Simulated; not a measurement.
Geometry (Å), basis def2-TZVPD:
```xyz
3

Te     0.00000     0.00000     0.00000
Cl     0.00000     0.00000     2.60951
Cl     0.00000     0.00000    -2.60951
```

Output of a run of the program:

```
WARN dft: RAYON_NUM_THREADS=1 ignored (pool sized by the plan → 1); use --threads N
Functional definition: wB97X
integrals: 0.11 GiB planned
1052 factors; their error is unknown
integrals: 0.14 GiB planned
222 factors; integrals over basis functions are off by at most 1.3e-4 eV
mean field: 1.22 GiB planned
mean field evaluation 1: about -32343.0165 eV, gradient 1.1e1 eV
mean field evaluation 2: about -32343.4898 eV, gradient 8.0e0 eV
mean field evaluation 4: about -32343.7933 eV, gradient 5.3e-1 eV
mean field evaluation 8: about -32343.9408 eV, gradient 2.1e-1 eV
mean field evaluation 16: about -32343.9410 eV, gradient 5.6e-5 eV
mean field -32343.94103268 eV, -1188.6179094403 hartree, gradient 5.6e-5 eV, S^2 0.754015; 0 other end points of the search recorded, 0 dependent functions left out
reference -32343.94098535 eV, -1188.6179077010 hartree; 30, 29 occupied and 121, 122 virtual orbitals, 1052 factors
Total energy: -32343.94098535 eV, -1188.6179077010 hartree
```

Question: Write an input that produces this run.

Answer: This is not unique; one that fits is 
Input:
```yaml
crystal:
  periodic: [false, false, false]
  atoms:
    - {symbol: Te, position_ang: [0.00000000, 0.00000000, 0.00000000]}
    - {symbol: Cl, position_ang: [0.00000000, 0.00000000, 2.60950906]}
    - {symbol: Cl, position_ang: [-0.00000000, -0.00000000, -2.60950906]}
basis:
  gaussian:
    orbitals: def2-TZVPD
hamiltonian:
  xc: {name: wB97X}
total_charge: -1
magnetization: {spin_polarized: true, initial_magnetization: 1}
```
